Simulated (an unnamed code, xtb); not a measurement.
Relative energy of two structures of CHBrSi2

Structure a: `[Si]=C=[SiH]Br`, a singlet. Structure b: a singlet given by its coordinates. Both are isolated molecules in the gas phase, relaxed with B3LYP-D3(BJ)/6-311G**.

a (Å):

```xyz
5

C     1.0147    1.0058    0.1412
Br    2.7730   -1.5309    1.7500
Si   -0.3570    1.9662    0.0319
Si    2.3956    0.0478    0.2309
H     3.5779    0.0711   -0.6494
```

b (Å):

```xyz
5

C    -0.7606    0.0844    1.2265
Br   -0.4601   -0.3951   -1.8425
Si   -0.0588   -1.3926    0.5322
Si   -1.0035    1.3561    0.0102
H    -0.8628    0.2524    2.2960
```

Close contacts (Å): C1–Si3 1.78, C1–Si4 1.78, Br2–Si3 2.61, Br2–Si4 2.61, C1–H5 1.09.

Problem. Which of the two would you expect CCSD(T)/def2-TZVP electronic energies to favour?

Solution. Structure b; the calculation gives E(b) − E(a) = −68.4 kJ/mol.

How the difference moves with the method:

| level | geometry | E(b) − E(a) (kJ/mol) | departure from the last row (kJ/mol) | job, with rough time for the two |
| --- | --- | --- | --- | --- |
| B3LYP-D3(BJ)/6-311G** | B3LYP-D3(BJ)/6-311G** | −76.4 | −8.1 | optimisation, 78 s |
| HF/def2-TZVP | B3LYP-D3(BJ)/6-311G** | −69.1 | −0.8 | part of the CCSD(T) run |
| MP2/def2-TZVP | B3LYP-D3(BJ)/6-311G** | −56.1 | +12.3 | part of the CCSD(T) run |
| CCSD(T)/def2-TZVP | B3LYP-D3(BJ)/6-311G** | −68.4 |  | single point, 1.8 min |

None of the levels shown reverses the order. The largest departure from CCSD(T)/def2-TZVP is that of MP2/def2-TZVP, 12.3 kJ/mol. Levels run at GFN2-xTB geometries aren't shown.

With harmonic frequencies from B3LYP-D3(BJ)/6-311G** (ideal gas, rigid rotor, one conformer each, 298.15 K, 1 atm): on the last row, ΔE + ΔZPE = −63.8, ΔH = −64.0, ΔG = −63.2 kJ/mol.

The correlated steps freeze 20 core orbitals; the filled d shell of Br is correlated, in a basis made for valence electrons. Programs: unnamed code; the last row on 2 threads of Intel(R) Xeon(R) Processor @ 2.50GHz (Skylake/Cascade Lake) on a shared host.
